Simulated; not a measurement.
The numbers below are computed, except where a source is named.
Pa21+, configuration [Xe] 4f14 5d2.

Code: a radial shooting solver on a logarithmic mesh with Libxc functionals. Model: Dirac Kohn-Sham, PBE, spin-unpolarised, spherical densities, point nucleus; open shells are shared between the two j in proportion to 2j + 1.

Energy parts (hartree):
total: -27144.6404
kinetic: 33150.6554
electron-nucleus: -68748.0120
Hartree: 8903.7369
exchange-correlation: -451.0207

Orbitals (lengths in bohr, moments of r in powers of bohr; r(max) is where P^2 peaks):
[
 {"orbital": "1s1/2", "occ.": "2", "eigenvalue (hartree)": "-4162.672", "<r^4>": "2.070e-07", "<r^2>": "0.0002695", "r(max)": "0.008271", "small-component weight": "1.24e-01"},
 {"orbital": "2s1/2", "occ.": "2", "eigenvalue (hartree)": "-788.3803", "<r^4>": "0.00002826", "<r^2>": "0.003979", "r(max)": "0.04932", "small-component weight": "2.93e-02"},
 {"orbital": "2p1/2", "occ.": "2", "eigenvalue (hartree)": "-760.3981", "<r^4>": "0.00001624", "<r^2>": "0.002750", "r(max)": "0.03532", "small-component weight": "2.94e-02"},
 {"orbital": "2p3/2", "occ.": "4", "eigenvalue (hartree)": "-627.0595", "<r^4>": "0.00003015", "<r^2>": "0.003917", "r(max)": "0.04412", "small-component weight": "2.49e-02"},
 {"orbital": "3s1/2", "occ.": "2", "eigenvalue (hartree)": "-211.0037", "<r^4>": "0.001005", "<r^2>": "0.02572", "r(max)": "0.1391", "small-component weight": "1.00e-02"},
 {"orbital": "3p1/2", "occ.": "2", "eigenvalue (hartree)": "-198.3466", "<r^4>": "0.0008544", "<r^2>": "0.02314", "r(max)": "0.1289", "small-component weight": "9.98e-03"},
 {"orbital": "3p3/2", "occ.": "4", "eigenvalue (hartree)": "-167.6705", "<r^4>": "0.001341", "<r^2>": "0.02927", "r(max)": "0.1464", "small-component weight": "8.68e-03"},
 {"orbital": "3d3/2", "occ.": "4", "eigenvalue (hartree)": "-147.6589", "<r^4>": "0.0008504", "<r^2>": "0.02198", "r(max)": "0.1127", "small-component weight": "8.57e-03"},
 {"orbital": "3d5/2", "occ.": "6", "eigenvalue (hartree)": "-141.3962", "<r^4>": "0.0009681", "<r^2>": "0.02361", "r(max)": "0.1173", "small-component weight": "8.24e-03"},
 {"orbital": "4s1/2", "occ.": "2", "eigenvalue (hartree)": "-65.80000", "<r^4>": "0.02029", "<r^2>": "0.1190", "r(max)": "0.3095", "small-component weight": "3.64e-03"},
 {"orbital": "4p1/2", "occ.": "2", "eigenvalue (hartree)": "-60.11717", "<r^4>": "0.02069", "<r^2>": "0.1188", "r(max)": "0.3056", "small-component weight": "3.54e-03"},
 {"orbital": "4p3/2", "occ.": "4", "eigenvalue (hartree)": "-52.10040", "<r^4>": "0.03101", "<r^2>": "0.1460", "r(max)": "0.3395", "small-component weight": "3.04e-03"},
 {"orbital": "4d3/2", "occ.": "4", "eigenvalue (hartree)": "-43.05052", "<r^4>": "0.03238", "<r^2>": "0.1452", "r(max)": "0.3271", "small-component weight": "2.84e-03"},
 {"orbital": "4d5/2", "occ.": "6", "eigenvalue (hartree)": "-41.56214", "<r^4>": "0.03618", "<r^2>": "0.1538", "r(max)": "0.3369", "small-component weight": "2.72e-03"},
 {"orbital": "4f5/2", "occ.": "6", "eigenvalue (hartree)": "-29.67916", "<r^4>": "0.03731", "<r^2>": "0.1459", "r(max)": "0.2866", "small-component weight": "2.39e-03"},
 {"orbital": "4f7/2", "occ.": "8", "eigenvalue (hartree)": "-29.28937", "<r^4>": "0.03928", "<r^2>": "0.1500", "r(max)": "0.2908", "small-component weight": "2.34e-03"},
 {"orbital": "5s1/2", "occ.": "2", "eigenvalue (hartree)": "-26.51965", "<r^4>": "0.3114", "<r^2>": "0.4768", "r(max)": "0.6339", "small-component weight": "1.27e-03"},
 {"orbital": "5p1/2", "occ.": "2", "eigenvalue (hartree)": "-24.22739", "<r^4>": "0.3562", "<r^2>": "0.5074", "r(max)": "0.6496", "small-component weight": "1.20e-03"},
 {"orbital": "5p3/2", "occ.": "4", "eigenvalue (hartree)": "-22.05883", "<r^4>": "0.4968", "<r^2>": "0.6012", "r(max)": "0.7116", "small-component weight": "1.06e-03"},
 {"orbital": "5d3/2", "occ.": "0.8", "eigenvalue (hartree)": "-18.52934", "<r^4>": "0.6614", "<r^2>": "0.6869", "r(max)": "0.7506", "small-component weight": "9.28e-04"},
 {"orbital": "5d5/2", "occ.": "1.2", "eigenvalue (hartree)": "-18.14916", "<r^4>": "0.7181", "<r^2>": "0.7165", "r(max)": "0.7683", "small-component weight": "9.00e-04"}
]

The highest occupied level is 5d5/2 at -493.86 eV. The density falls to 0.001 e/bohr^3 at r = 1.72 bohr. For comparison, the ionisation energy in NIST's Atomic Spectra Database is 518 eV (theoretical). In exact Kohn-Sham theory the highest level is minus the ionisation energy, but local and semilocal functionals leave it too shallow, through self-interaction and a potential that decays too fast; potentials with the right tail come closer. Summed over all electrons, <r^2> = 10.90 bohr^2, which gives a Langevin (diamagnetic) susceptibility term of -8.63 x 10^-6 cm^3/mol.

Beside tabulated values, note that spin-unpolarised runs miss the spin-polarisation part of the exchange energy of open shells.

Time and hardware: the calculation behind this took 4 s (wall time) on one thread (processor not recorded).
